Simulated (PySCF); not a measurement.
Isomers of C5H16Si2, from PBE0-D3(BJ)/def2-SVP geometry optimisation, gas phase (PySCF). One conformer each, no zero-point energy, no frequencies.

**Question.** Which isomer lies lowest at this level?
A. SiHMe2(SiMe3), `C[SiH](C)[Si](C)(C)C`: A = 1991, B = 1142, C = 990.8 MHz, dipole 0.62 D
B. `[CH3:1][CH2:2][CH2:3][CH2:4][CH2:5][SiH2:6][SiH3:7]` with C1–C2–C3–C4 180°, C2–C3–C4–C5 180°, C3–C4–C5–Si6 180°, C4–C5–Si6–Si7 -56°: A = 3481, B = 540.1, C = 488.2 MHz, dipole 1.10 D
C. `CC(C)(C)C([SiH3])[SiH3]`: A = 1854, B = 1484, C = 1036 MHz, dipole 1.30 D

**Answer.** A. That is `C[Si](C)(C)[SiH](C)C` (SiHMe2(SiMe3)), 33.9 kcal/mol below the next.

```csv
SMILES,mapped SMILES,E (Eh),relative (kcal/mol),relative (kJ/mol),dipole (D)
[H][Si](C)(C)[Si](C)(C)C,–,-778.40337,0.0,0.0,0.62
CCCCC[SiH2][SiH3],[CH3:1][CH2:2][CH2:3][CH2:4][CH2:5][SiH2:6][SiH3:7],-778.34930,33.9,142.0,1.10
CC(C)(C)C([SiH3])[SiH3],[CH3:1][C:2]([CH3:3])([CH3:4])[CH:5]([SiH3:6])[SiH3:7],-778.34516,36.5,152.8,1.30
```

Time and hardware: 3 timed runs behind this (PBE0-D3(BJ)/def2-SVP geometry optimisation; inputs of 23 atoms) took 99 s to 5.5 min of wall time each, on 1 to 2 threads of various Arm Neoverse and Intel Xeon processors. The hosts were shared with other jobs.
